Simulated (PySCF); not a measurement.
**A parent and its derivatives**

Level of theory: TDDFT CAM-B3LYP/def2-SVPD, vertical, gas phase, core orbitals frozen in the response (PySCF). Geometries: GFN2-xTB; one conformer of each isolated species. Triplets are in the Tamm–Dancoff approximation. 'Strongest' means the level of largest summed f among the lowest 8 singlets; it needn't be the same kind of state in each.

Parent: `C1CS[SiH2]O1`, with lowest singlet excitation energy 5.49 eV, energy of the strongest computed level 7.24 eV, S1–T1 gap 0.42 eV, LUMO energy 0.72 eV. Its spectrum: 226 nm (f 0.001); 203 nm (f 0.020); 190 nm (f 0.016); 173 nm (f 0.003); 171 nm (f 0.031).

Q: Give the shifts from the parent for: H on C replaced by SSiH3 (`[SiH3]S[C@H]1CO[SiH2]S1`); H on C replaced by COCH3 (`CC(=O)[C@@H]1CO[SiH2]S1`); H on C replaced by propynyl (`CC#C[C@@H]1CO[SiH2]S1`); H on C replaced by OSiH3 (`[SiH3]O[C@H]1CO[SiH2]S1`).

A: 

```csv
change,SMILES,Δ S1 (eV),Δ strongest (eV),Δ S1−T1 (eV),Δ LUMO (eV)
H on C replaced by SSiH3,[SiH3]S[C@H]1CO[SiH2]S1,-0.19,-0.34,+0.02,-0.31
H on C replaced by COCH3,CC(=O)[C@@H]1CO[SiH2]S1,-1.16,-0.98,+0.10,-0.59
H on C replaced by propynyl,CC#C[C@@H]1CO[SiH2]S1,-0.22,-0.64,+0.13,-0.08
H on C replaced by OSiH3,[SiH3]O[C@H]1CO[SiH2]S1,-0.03,-0.61,0.00,-0.15
```

S1 falls most with H on C replaced by COCH3 (-1.16 eV); all changes lower it. S1 is simply the lowest singlet of each species and needn't be the same kind of state throughout. Over these 4 changes the shifts of S1 and of the HOMO–LUMO gap correlate with r = 0.95.

Lowest levels of each derivative:
- `[SiH3]S[C@H]1CO[SiH2]S1`: 5.30 eV (f 0.007); 5.60 eV (f 0.003); 5.97 eV (f 0.014)
- `CC(=O)[C@@H]1CO[SiH2]S1`: 4.33 eV (f 0.007); 5.30 eV (f 0.007); 6.17 eV (f 0.017)
- `CC#C[C@@H]1CO[SiH2]S1`: 5.27 eV (f 0.006); 6.11 eV (f 0.020); 6.19 eV (f 0.001)
- `[SiH3]O[C@H]1CO[SiH2]S1`: 5.46 eV (f 0.001); 5.88 eV (f 0.006); 6.63 eV (f 0.020)

Without π bonds the low states are Rydberg-like; a valence basis with one diffuse set may place them up to an eV too high.

Cost: 5 timed runs behind this (TDDFT CAM-B3LYP/def2-SVPD; inputs of 11 to 16 atoms) took 22 to 89 s of wall time each (median 69 s), on one thread of Arm Neoverse V1. The hosts were shared with other jobs.
